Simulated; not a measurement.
A set of 12 reactions (redistribution), with CCSD(T)/CBS values in kJ/mol:

```
                                                                                     reaction     ΔE
        `[F][Al]([Cl])[SeH]` + `C=[C]([GeH3])Br` → `[F][Al]([Cl])[Br]` + `C=[C]([GeH3])[SeH]`  -48.2
                                  `O[SiH2]OP` + `NC([SiH3])=S` → `NC(=S)[SiH2]O` + `[SiH3]OP`   10.0
          `F[SiH](Cl)S[SiH2]Cl` + `C[C](=S)[GeH3]` → `CC(=S)[SiH](F)Cl` + `Cl[SiH2][S][GeH3]`   -1.6
            `[ZnH][O][SiH2]Br` + `[SiH3][GeH2][Cl]` → `[SiH3][O][ZnH]` + `[Cl][GeH2][SiH2]Br`   31.7
`[CH3][Al]([CH3])[TeH]` + `[SiH3][SiH2]OBCl` → `[CH3][Al]([CH3])[O]BCl` + `[SiH3][SiH2][TeH]`  -23.0
      `B[SiH](F)F` + `[CH3][Ge]([F])([F])[AlH2]` → `[BH2][Ge]([F])([F])[AlH2]` + `C[SiH](F)F`  -27.9
            `[Cl][AlH][GeH3]` + `C[SiH2]C[SiH2]Cl` → `[CH3][AlH][GeH3]` + `Cl[SiH2]C[SiH2]Cl`   72.0
                            `[CH3][Cd][Cl]` + `CSC(O)[SiH3]` → `C[S][Cd][Cl]` + `CC(O)[SiH3]`  -84.9
                                              `FB(F)S` + `COB(Br)Br` → `FB(F)Br` + `COB(S)Br`    3.3
    `C[CH2][GaH][SeH]` + `C[SiH2][CH2][AlH2]` → `[AlH2][CH2][SiH2][SeH]` + `C[CH2][GaH][CH3]`   30.3
                                         `COBBr` + `N[Si]1(O)CN1` → `COB(N)Br` + `O[SiH]1CN1`  -46.0
                  `[CH3][Cd][Cl]` + `F[CH2][GeH2][SH]` → `[CH3][Cd][SH]` + `F[CH2][GeH2][Cl]`   15.8
```

Calculated with an electronic-structure code (gas phase, PBE0-D4/def2-TZVP geometries, no zero-point term in ΔE). CCSD(T)/CBS adds triple-zeta CCSD(T) − MP2 to the extrapolated MP2 energy (def2 sets, frozen cores). This one scheme is used for every species. Functionals use def2-TZVPP. B3LYP here is the variant with VWN-RPA as its local correlation; programs differ in this. def2 core potentials past Kr. For Br, Cd, Ga, Ge, Se, Te outer-core shells are correlated without core-valence functions, which leaves a few kJ/mol of doubt a bond. Scalar relativity is left out up to krypton. Each species was taken in one conformer, which may not be the lowest. Close contacts that the SMILES don't draw, and that count in the energies: Cl···Al 2.55 Å in `[CH3][Al]([CH3])[O]BCl`; Se···Al 2.70 Å in `[AlH2][CH2][SiH2][SeH]`.

Give the mean, mean absolute and largest difference (level minus CCSD(T)/CBS, kJ/mol) for: PBE-D4, r2SCAN-D4, PBE0-D4, B3LYP-D4, ωB97M-V, B2PLYP, r2SCAN, B3LYP, SCS-MP2/def2-TZVPP, CCSD/def2-TZVPP, CCSD(T)/def2-TZVPP, HF/def2-QZVPP, SCS-MP2/def2-QZVPP, CCSD/CBS(def2). (Best estimate.)

Computed: 
```json
{"level": "PBE-D4", "mean": "-0.5", "mean absolute": "3.5", "largest": "10.6"}
{"level": "r2SCAN-D4", "mean": "-0.4", "mean absolute": "1.9", "largest": "-4.5"}
{"level": "PBE0-D4", "mean": "-0.9", "mean absolute": "1.8", "largest": "-5.3"}
{"level": "B3LYP-D4", "mean": "0.5", "mean absolute": "2.3", "largest": "9.2"}
{"level": "ωB97M-V", "mean": "-0.6", "mean absolute": "1.6", "largest": "-3.5"}
{"level": "B2PLYP", "mean": "0.9", "mean absolute": "2.6", "largest": "9.6"}
{"level": "r2SCAN", "mean": "-0.4", "mean absolute": "2.0", "largest": "-4.4"}
{"level": "B3LYP", "mean": "1.0", "mean absolute": "3.8", "largest": "13.5"}
{"level": "SCS-MP2/def2-TZVPP", "mean": "0.6", "mean absolute": "2.5", "largest": "6.1"}
{"level": "CCSD/def2-TZVPP", "mean": "0.9", "mean absolute": "1.9", "largest": "7.2"}
{"level": "CCSD(T)/def2-TZVPP", "mean": "0.9", "mean absolute": "1.6", "largest": "5.3"}
{"level": "HF/def2-QZVPP", "mean": "1.4", "mean absolute": "9.6", "largest": "-29.6"}
{"level": "SCS-MP2/def2-QZVPP", "mean": "0.1", "mean absolute": "1.8", "largest": "-3.7"}
{"level": "CCSD/CBS(def2)", "mean": "0.1", "mean absolute": "1.5", "largest": "-5.2"}
```

The largest T1 diagnostic in the set is 0.018, for `NC([SiH3])=S` (customary mark 0.02).

CCSD(T)/CBS is a level of theory with its own doubt, and the functionals carry their triple-zeta basis error, so these figures describe this set and don't rank the functionals.

Wall times of runs on species here (4 to 14 atoms): PBE-D4/def2-TZVPP single point (47 runs), 0.9 to 12 s each on 2 to 4 threads, plus one NVIDIA H100 GPU for 3 of the runs; r2SCAN-D4/def2-TZVPP single point (47 runs), 1.6 to 16 s each on 2 to 4 threads, plus one NVIDIA H100 GPU for 3 of the runs; B97M-V/def2-TZVPP single point (32 runs), 2.8 to 24 s each on 2 to 4 threads; CCSD(T)/def2-QZVPP single point (2 runs), 3.7 to 19 s each on one NVIDIA H100 GPU, with 2 threads; PBE0-D4/def2-TZVP relaxation (47 runs), 5.5 s to 4.2 min each on 2 to 4 threads, plus one NVIDIA H100 GPU for 5 of the runs; PBE0-D4/def2-TZVP vibrational analysis (32 runs), 24 s to 8 min each on 2 to 4 threads, plus one NVIDIA H100 GPU for one of the runs. They ran on various AMD EPYC, Arm Neoverse and Intel Xeon processors (where recorded). Some hosts and some GPUs were shared with other jobs. The program was a development build.
